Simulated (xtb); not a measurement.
xtb input (GFN-FF):

```bash
xtb mol.xyz --gfnff --opt tight --chrg 0 --uhf 0
```
mol.xyz:
```
6

C     -1.14981457    -0.05477791    -0.04502006
Si     0.54785519     0.02610017     0.02145083
H     -1.76847219     0.83159725    -0.09957680
H     -1.68390593    -0.99607076    -0.03559828
H      1.39794796    -1.17454559     0.09584332
H      1.28334497     1.30228411     0.00914054
```

Output:

```
           -------------------------------------------------
          |                Calculation Setup                |
           -------------------------------------------------

          ==================== Thresholds ====================
          CN  :   150.00000
          rep :   500.00000
          disp:  2500.00000
          HB1 :   250.00000
          HB2 :   450.00000

          Pauling EN used:
          Z : 1  EN :  2.20
          Z : 6  EN :  2.55
          Z :14  EN :  1.90
          electric field strengths (au): 0.000

           -------------------------------------------------
          |           Force Field Initialization            |
           -------------------------------------------------

          distances ...
          ----------------------------------------
          generating topology and atomic info file ...
          pair mat ...
          computing topology distances matrix with Floyd-Warshall algo ...
          making topology EEQ charges ...
          #fragments for EEQ constrain: 1
          ----------------------------------------
          generating topology and atomic info file ...
          pair mat ...
          computing topology distances matrix with Floyd-Warshall algo ...
          making topology EEQ charges ...
          #fragments for EEQ constrain: 1
          rings ...
          # BATM   8
          # H in HB   4
          doing iterative Hueckel for 1 subsystem(s) ...

  atom   neighbors  erfCN metchar sp-hybrid imet pi  qest     coordinates
    1  C       3    2.78   0.00         2    0    0  -0.075   -2.172835   -0.103515   -0.085076
    2  Si      3    2.75   0.05         2    0    0   0.024    1.035296    0.049322    0.040536
    3  H       1    0.97   0.00         0    0    0   0.026   -3.341928    1.571491   -0.188173
    4  H       1    0.97   0.00         0    0    0   0.026   -3.182121   -1.882301   -0.067271
    5  H       1    0.96   0.01         0    0    0  -0.001    2.641739   -2.219569    0.181118
    6  H       1    0.96   0.01         0    0    0  -0.001    2.425171    2.460960    0.017273

          #atoms :   6
          #bonds :   5
          #angl  :   6
          #tors  :   4
          #nmol  :   1
          #optfrag :   1
           -------------------------------------------------
          |                   G F N - F F                   |
          |          A general generic force-field          |
          |                  Version 1.0.3                  |
           -------------------------------------------------
          Number of HB bonds (bound hydrogen)     24
          Number of HB bonds (unbound hydrogen)   0
[...]
------------------------------------------------------------------------

 ANCopt (total)                0 d,  0 h,  0 min,  0.002 sec
 optimizer setup                ...        0 min,  0.000 sec (  6.981%)
 model hessian                  ...        0 min,  0.000 sec ( 11.755%)
 ANC generation                 ...        0 min,  0.000 sec (  8.795%)
 coordinate transformation      ...        0 min,  0.000 sec (  2.053%)
 single point calculation       ...        0 min,  0.000 sec ( 21.192%)
 optimization log               ...        0 min,  0.000 sec ( 15.539%)
 hessian update                 ...        0 min,  0.000 sec (  1.157%)
 rational function              ...        0 min,  0.000 sec ( 16.740%)

================
 final structure:
================
6
 xtb: 6.7.1
C           -1.19054315776833       -0.05671824342745       -0.04661475583685
Si           0.60665492755666        0.02890143116842        0.02375308566541
H           -1.76956034903612        0.83752326494498       -0.09981739742317
H           -1.68444212176262       -1.00207416778938       -0.03542128172424
H            1.38977656069627       -1.17606126127835        0.09556068240274
H            1.27506957031415        1.30301624638178        0.00877921691612

 Bond Distances (Angstroems)
 ---------------------------
C1-Si2=1.8006        C1-H3=1.0667         C1-H4=1.0667         Si2-C1=1.8006        Si2-H5=1.4389        Si2-H6=1.4389
H3-C1=1.0667         H4-C1=1.0667         H5-Si2=1.4389        H6-Si2=1.4389
 C  H  Rav=1.0667 sigma=0.0000  Rmin=1.0667  Rmax=1.0667     2
 Si H  Rav=1.4389 sigma=0.0000  Rmin=1.4389  Rmax=1.4389     2
 Si C  Rav=1.8006 sigma=0.0000  Rmin=1.8006  Rmax=1.8006     1

 selected bond angles (degree)
 --------------------
H3-C1-Si2=120.26               H4-C1-Si2=120.26               H4-C1-H3=119.48                H5-Si2-C1=120.36
H6-Si2-C1=120.36               H6-Si2-H5=119.29

 selected dihedral angles (degree)
 ---------------------------------
H5-Si2-C1-H3=180.00           H5-Si2-C1-H4=  0.00           H6-Si2-C1-H3=  0.00           H6-Si2-C1-H4=180.00
           -------------------------------------------------
          |                Final Singlepoint                |
           -------------------------------------------------
         :::::::::::::::::::::::::::::::::::::::::::::::::::::
         ::                     SUMMARY                     ::
         :::::::::::::::::::::::::::::::::::::::::::::::::::::
         :: total energy              -0.713899782658 Eh    ::
         :: gradient norm              0.000057284031 Eh/a0 ::
         ::.................................................::
         :: bond energy               -0.738830475119 Eh    ::
         :: angle energy               0.000008206297 Eh    ::
         :: torsion energy             0.000000000000 Eh    ::
         :: repulsion energy           0.028391784240 Eh    ::
         :: electrostat energy        -0.001751433043 Eh    ::
         :: dispersion energy         -0.001717464593 Eh    ::
         :: HB energy                  0.000000000000 Eh    ::
         :: XB energy                  0.000000000000 Eh    ::
         :: bonded atm energy         -0.000000400440 Eh    ::
         :: external energy            0.000000000000 Eh    ::
         :: add. restraining           0.000000000000 Eh    ::
         :: total charge               0.000000000000 e     ::
         :::::::::::::::::::::::::::::::::::::::::::::::::::::

           -------------------------------------------------
          |                Property Printout                |
           -------------------------------------------------

molecular dipole:
                 x           y           z       tot (Debye)
 q only:        0.003       0.000       0.000       0.008
           -------------------------------------------------
          |                Geometry Summary                 |
           -------------------------------------------------

      molecular mass/u    :       44.1279976
   center of mass at/Å    :        0.0440420       0.0020982       0.0017244
  moments of inertia/u·Å² :        0.4818978E+01   0.3700618E+02   0.4182516E+02
rotational constants/cm⁻¹ :        0.3498176E+01   0.4555356E+00   0.4030501E+00

 * 5 selected distances

     #   Z          #   Z                                           value/Å
     1   6 C        2  14 Si                                      1.8006121 (max)
     1   6 C        3   1 H                                       1.0666581 (min)
     1   6 C        4   1 H                                       1.0666581
     2  14 Si       5   1 H                                       1.4388785
     2  14 Si       6   1 H                                       1.4388785

 * 3 distinct bonds (by element types)

   Z      Z             #   av. dist./Å        max./Å        min./Å
   1 H    6 C           2     1.0666581     1.0666581     1.0666581
   1 H   14 Si          2     1.4388785     1.4388785     1.4388785
   6 C   14 Si          1     1.8006121     1.8006121     1.8006121

optimized geometry written to: xtbopt.xyz

           -------------------------------------------------
          | TOTAL ENERGY               -0.713899782658 Eh   |
          | GRADIENT NORM               0.000057284031 Eh/α |
Note: The following floating-point exceptions are signalling: IEEE_UNDERFLOW_FLAG IEEE_DENORMAL
normal termination of xtb
           -------------------------------------------------
########################################################################
[WARNING] Runtime exception occurred
-1- gfnff_setup: Could not read topology file.
########################################################################

------------------------------------------------------------------------
------------------------------------------------------------------------
 total:
 SCF:
 ANC optimizer:
```
